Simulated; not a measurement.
`CN1C(=O)C=CC1=O`, charge 0, multiplicity 1.

Problem. Give a relaxed structure at PBE0-D4/def2-TZVP. (Best estimate.)

Solution. The program gave:
Cartesian coordinates in Å:
```
C -0.1394 -1.6361 0.9527
N -0.0335 -0.3965 0.2308
C 0.4280 0.7924 0.7706
O 0.7925 0.9542 1.9053
C 0.3672 1.8002 -0.3321
C -0.1016 1.2054 -1.4221
C -0.3769 -0.2285 -1.1003
O -0.8129 -1.0821 -1.8267
H 0.7806 -2.2202 0.8770
H -0.9606 -2.2157 0.5333
H -0.3310 -1.4144 2.0017
H 0.6712 2.8262 -0.1853
H -0.2835 1.6151 -2.4049
```
Point group Cs.
This is one stationary point; other conformers may exist.

Wall time of a run on this molecule: PBE0-D4/def2-TZVP vibrational analysis, 3.8 min. It ran on one NVIDIA H100 GPU, with 2 threads of AMD EPYC 7R13. Shared host and GPU; development build.
